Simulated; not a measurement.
`N#[C][Sn]([F])([Cl])[Cl]` + `[OH][InH][F]` → `N#C[O][InH][F]` + `[F][SnH]([Cl])[Cl]`  (substitution at a C–Sn bond)

Isolated molecules relaxed with PBE0-D4/def2-TZVP; ΔE leaves out vibrations. CCSD(T)/CBS is the MP2 limit (def2-TZVPP, def2-QZVPP) plus CCSD(T) − MP2 in def2-TZVPP, frozen cores. Functionals use def2-TZVPP. B3LYP here is the variant with VWN-RPA as its local correlation; programs differ in this. Elements past krypton have def2 core potentials. For In, Sn outer-core shells are correlated without core-valence functions, which leaves a few kJ/mol of doubt a bond. One conformer a species, not always the lowest.

```csv
level,ΔE (kcal/mol)
PBE0-D4,5.4
B3LYP-D4,6.5
ωB97X-V,7.7
PBE,4.9
r2SCAN,5.4
PBE0,5.0
B3LYP,6.0
SCS-MP2/def2-QZVPP,13.5
```

Problem. What does CCSD(T)/CBS give? (Estimate.)

Solution. The program gave: +12.9 kcal/mol. The listed levels differ from it by -7.5, -6.4, -5.2, -8.0, -7.5, -7.9, -6.9, 0.6 kcal/mol.

Largest T1 diagnostic among the species: 0.017.

In def2-TZVPP, CCSD(T) changes the Hartree–Fock value by +6.5 kcal/mol (the triples alone add +0.6 kcal/mol) and MP2 changes it by +7.9 kcal/mol.

CCSD(T)/CBS has its own doubt, a few kJ/mol and more with outer-core shells, so smaller differences from it don't rank the levels.

Wall-clock times of runs on species here: CCSD(T)/def2-TZVPP single point (4 runs), 11 s to 2.7 min each. They ran on 2 to 4 threads of various AMD EPYC and Arm Neoverse processors (where recorded), plus one NVIDIA H100 GPU for one of the runs. Some shared hosts and GPUs; development build.
